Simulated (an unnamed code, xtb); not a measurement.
# Ranking isomers of C2H9ClSi3

4 gas-phase structures of C2H9ClSi3, from a drawn sample of its isomers (lower ones may exist). Each was relaxed with GFN2-xTB; where two conformers were screened, the lower at r2SCAN-D4/def2-SVP is listed:

A. `C=C[SiH2][Si@H]([SiH3])Cl`, a singlet
B. `C[C@H]1[SiH2][Si@@H](Cl)[SiH2]1`, a singlet
C. `C[Si@@H]1C[SiH2][Si@H]1Cl`, a singlet
D. `C=C[Si@@H]([SiH3])[SiH2]Cl`, a singlet

Which do you expect lowest at r2SCAN-D4/def2-SVP, and how would the others follow?

Calculated order at r2SCAN-D4/def2-SVP: C (0.0), B (48.4), D (105.1), A (108.4) kJ/mol. Less than 1 kcal/mol parts D and A, so the order within that pair means little.

Energies above the lowest of each column, in kJ/mol; the last columns are at PBE-D3(BJ)/def2-SVP geometries and were run for some of them only (a dash: not run or not comparable):

```
structure  GFN2-xTB  HF/STO-3G  r2SCAN-D4/def2-SVP  PBE-D3(BJ)/def2-SVP  CCSD(T)/def2-SVP + ΔMP2/def2-TZVPP
        C      10.5        0.0                 0.0                  0.0                                 0.0
        B       0.0       53.4                48.4                 44.5                                51.0
        D      30.3      152.7               105.1                105.0                               100.3
        A      33.0      149.4               108.4                    –                                   –
```

CCSD(T)/def2-SVP + ΔMP2/def2-TZVPP puts C lowest of those it was run on; GFN2-xTB picks B. Flexible structures stand in one conformer each, not always the lowest. Frequencies (GFN2-xTB) were run for B, C, D alone. The ΔMP2 step shifts differences by up to 21.7 kJ/mol, which makes them less sure. ΔMP2 is the change of the MP2 energy from the smaller to the larger basis.

Over these structures GFN2-xTB departs from r2SCAN-D4/def2-SVP by 28.8 kJ/mol on average once a common shift is removed. The r2SCAN-D4/def2-SVP energy: about 3.9 s on a shared host. (unnamed code, xtb 6.7.1.)

Hardware for the timed runs behind this: 2 threads of Intel Xeon at 2.7 GHz. The machines were shared, and the unnamed code was a development build.
